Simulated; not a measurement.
The numbers below are computed, except where a source is named.
Species: the potassium ion K14+. Configuration: [He] 2s2 2p0.5 3s0.5 (fractional occupations, a model configuration). Level of theory: scalar-relativistic Kohn-Sham, BLYP, spin-polarised, spherical densities, finite nucleus; open shells are filled with parallel spins first; Fermi nuclear charge, rms radius 3.4349 fm (a radial shooting solver on a logarithmic mesh with Libxc functionals).

Normalised radial functions P(r) = r R(r), r in bohr:

```
   r/bohr * 2s down (the largest magnitude, 1.81, reaches the edge; | marks zero)
 0.005701                             |   *
 0.007075                             |    *
 0.008852                             |     *
  0.01099                             |      *
  0.01363                             |       *
  0.01706                             |         *
  0.02117                             |          *
  0.02649                             |           *
  0.03287                             |            *
   0.0408                             |             *
  0.05104                             |            *
  0.06335                             |          *
  0.07925                             |       *
  0.09836                             |  *
   0.1221                         *   |
   0.1527                 *           |
   0.1895          *                  |
   0.2371    *                        |
   0.2943  *                          |
   0.3653    *                        |
    0.457          *                  |
   0.5672                 *           |
   0.7096                       *     |
   0.8806                           * |
    1.093                            *|
    1.367                             *
    1.697                             *
    2.123                             *
    2.635                             *
```

2s down: eigenvalue -881.40 eV, 1 radial node at r = 0.108 bohr, <r> = 0.345 bohr, 90 % of the charge inside 0.528 bohr.

The calculation behind this took 0.12 s (wall time) on one thread (processor not recorded).
